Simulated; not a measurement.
PbS, singlet (typed; the unrestricted solution is spin-contaminated), geometry from GFN2-xTB (such geometries of metal compounds can be far from the true shape) (core potentials on Pb), with bond 2-1 at 1.8 times its length.

Here is a job for the program.
Input:
```yaml
crystal:
  periodic: [false, false, false]
  atoms:
    - {symbol: Pb, position_ang: [-0.00000000, -0.00000000, -0.37651416]}
    - {symbol: S, position_ang: [0.00000000, 0.00000000, 3.77455447]}
basis:
  gaussian:
    orbitals: def2-SVP
hamiltonian:
  xc: pbe0
scf: {lower_state_search: off}
magnetization: {spin_polarized: true}
```

**Question.** Predict the total energy from PBE0/def2-SVP run with an electronic-structure code.

**Answer.** -590.6875 Eh

**Question.** Predict the <S^2> from PBE0/def2-SVP.

**Answer.** 1.640

**Question.** Give the number of basis functions at the level PBE0/def2-SVP.

**Answer.** 44
